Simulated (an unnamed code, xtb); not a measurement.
# C5H7BFN: which of two isomers lies lower

Structure a is `F[BH2-][n+]1ccccc1`, a singlet and structure b is `CBn1cccc1F`, a singlet. Both are isolated molecules in the gas phase, relaxed with B3LYP-D3(BJ)/def2-SVP; the shapes shown needn't be the lowest conformers.

a (Å):

```xyz
15

C    -0.6914   -1.3086   -1.9038
C    -1.9147   -1.9246   -1.6803
C    -2.5526   -1.7347   -0.4490
C    -1.9365   -0.9328    0.5107
C    -0.7072   -0.3463    0.2146
B     1.3405    0.1643   -1.2906
F     1.6616    0.8862   -0.1381
N    -0.1088   -0.5384   -0.9699
H     2.0840   -0.7885   -1.5118
H     1.1147    0.8623   -2.2761
H    -0.1391   -1.4132   -2.8401
H    -2.3591   -2.5434   -2.4612
H    -3.5160   -2.2070   -0.2448
H    -2.3964   -0.7565    1.4842
H    -0.1577    0.2935    0.9061
```

b (Å):

```xyz
15

C     1.2887   -2.8307    0.2412
C    -1.9498   -0.9732   -1.0829
C    -2.2534    0.3443   -0.8945
C    -1.1843    0.9406   -0.1274
C    -0.2920   -0.0628    0.1022
B    -0.0836   -2.5508   -0.4591
F     0.8584   -0.0258    0.7622
N    -0.7166   -1.2587   -0.4643
H     2.0786   -2.1745   -0.1639
H     1.2368   -2.5883    1.3170
H     1.6122   -3.8755    0.1337
H    -0.7065   -3.4036   -1.0436
H    -2.4833   -1.7651   -1.6006
H    -3.1431    0.8547   -1.2576
H    -1.0908    1.9706    0.2068
```

**Question.** Which of the two would you expect CCSD(T)/def2-SVP + ΔMP2/def2-TZVPP electronic energies to favour?

**Answer.** Structure a; the calculation gives E(b) − E(a) = +29.1 kcal/mol.

The same difference at several levels:

```
                             level               geometry  E(b) − E(a) (kcal/mol)  departure from the last row (kcal/mol)  job, with rough time for the two
                          GFN2-xTB               GFN2-xTB                     +20.4                                    −8.6                      optimisation
                         HF/STO-3G               GFN2-xTB                      −4.4                                   −33.5               single point, 1.2 s
                r2SCAN-D4/def2-SVP               GFN2-xTB                     +26.5                                    −2.6               single point, 9.3 s
             B3LYP-D3(BJ)/def2-SVP  B3LYP-D3(BJ)/def2-SVP                     +29.3                                    +0.2                optimisation, 90 s
                       HF/def2-SVP  B3LYP-D3(BJ)/def2-SVP                     +26.6                                    −2.5           part of the CCSD(T) run
                      MP2/def2-SVP  B3LYP-D3(BJ)/def2-SVP                     +30.8                                    +1.8           part of the CCSD(T) run
                  CCSD(T)/def2-SVP  B3LYP-D3(BJ)/def2-SVP                     +29.6                                    +0.6                      single point
CCSD(T)/def2-SVP + ΔMP2/def2-TZVPP  B3LYP-D3(BJ)/def2-SVP                     +29.1                                                     single point, 4.4 min
```

As drawn, b has 1 C–B, 1 C–F, 1 C–H in place of 1 B–F, 1 C∷C, 1 B–H (∷ is an aromatic bond). Structure a has a 6-membered ring (with an aromatic ring), b a 5-membered ring (with an aromatic ring).

HF/STO-3G puts the two in the other order. The largest departure from CCSD(T)/def2-SVP + ΔMP2/def2-TZVPP is that of HF/STO-3G, 33.5 kcal/mol. The last row adds to CCSD(T) the change of the MP2 difference between the two basis sets, here −0.6 kcal/mol.

With thermal terms from frequencies at re-optimised GFN2-xTB minima (ideal gas, soft modes damped towards free rotors, one conformer each, 298.15 K, 1 atm): on the last row, ΔE + ΔZPE = +29.4, ΔH = +29.8, ΔG = +29.0 kcal/mol.

The correlated steps freeze 8 core orbitals. Programs: unnamed code, xtb 6.7.1; the last row on 2 threads of AMD EPYC 7R43 64-Core Processor (Zen 3) on a shared host.
